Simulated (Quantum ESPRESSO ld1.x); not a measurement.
Values are calculated unless marked as measured or tabulated.
Q: These are the eigenvalues of the occupied orbitals of an atom or ion with whole-number occupations (eV). Code: ld1.x of Quantum ESPRESSO 7.5. Model: scalar-relativistic Kohn-Sham, LDA (Slater exchange, Perdew-Zunger correlation), spin-polarised, spherical densities, point nucleus.

| orbital | eigenvalue |
|---|---|
| 1s up | -93258.0 |
| 1s down | -93257.9 |
| 2s up | -16867.1 |
| 2s down | -16866.9 |
| 2p up | -14395.2 |
| 2p down | -14395.0 |
| 3s up | -4127.39 |
| 3s down | -4126.36 |
| 3p up | -3423.99 |
| 3p down | -3422.94 |
| 3d up | -2728.31 |
| 3d down | -2727.42 |
| 4s up | -989.414 |
| 4s down | -987.815 |
| 4p up | -758.140 |
| 4p down | -756.609 |
| 4d up | -497.834 |
| 4d down | -496.323 |
| 4f up | -212.535 |
| 4f down | -210.941 |
| 5s up | -200.129 |
| 5s down | -198.924 |
| 5p up | -132.169 |
| 5p down | -130.970 |
| 5d up | -55.6309 |
| 5d down | -54.4294 |
| 6s up | -31.2835 |
| 6p up | -16.8464 |
| 6p down | -16.1973 |

Which element is it, and in what charge state? The configuration may be excited. Open shells, if any, are filled with parallel spins first.

A: Z = 84, polonium, charge +1: Po+ in [Xe] 4f13 5d9 6s1 6p6. The list shows which subshells hold electrons but not how many an open one holds; the 1s level, -3427.2 hartree, gives Z - s = 82.8 by -(Z - s)^2/2, which with screening and relativity narrows Z to a few neighbours, and the depths of the outer levels then fix element, charge and occupations together.

The calculation behind this took 2 s of wall time on one thread (processor not recorded).
